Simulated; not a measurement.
Fm85+, configuration [Ne] 3s2 3p3.

All-electron calculation, scalar-relativistic Kohn-Sham, BLYP, spin-polarised, spherical densities, finite nucleus; open shells are filled with parallel spins first (spin-orbit coupling, left out, can overturn this in heavy ions); Fermi nuclear charge, rms radius 5.89 fm (estimated from 0.836 A^(1/3) + 0.57 fm). Program: a radial shooting solver on a logarithmic mesh with Libxc functionals.

Energy parts (eV):
total: -668454.51
kinetic: 867766.95
electron-nucleus: -1577680.30
Hartree: 48139.67
exchange-correlation: -6680.82

Orbitals (lengths in bohr, moments of r in powers of bohr; r(max) is where P^2 peaks):
orbital,occ.,eigenvalue (eV),<1/r>,r(max)
1s up,1,-151054.7,143.8,0.006919
1s down,1,-151037.5,143.8,0.006918
2s up,1,-35718.45,34.27,0.04206
2s down,1,-35705.82,34.27,0.04207
2p up,3,-30335.85,27.18,0.03681
2p down,3,-30318.55,27.18,0.03683
3s up,1,-14287.90,13.37,0.1159
3s down,1,-14234.74,13.37,0.1158
3p up,3,-12749.51,11.40,0.1189
3p down,0,-12697.01,11.39,0.1189
3d up,0,-11815.32,10.46,0.09572
3d down,0,-11771.32,10.47,0.09544
4s down,0,-7539.682,6.845,0.2339
4s up,0,-7539.290,6.921,0.2329

The highest occupied level is 3p up at -12749.5 eV. The spin density at the nucleus is -794 e/bohr^3 (1s -1041, 2s 207, 3s 40). The electron density at the nucleus is 1.363e+07 e/bohr^3 (large components only).

Timing: the run behind this took 0.24 s on one thread (processor not recorded).
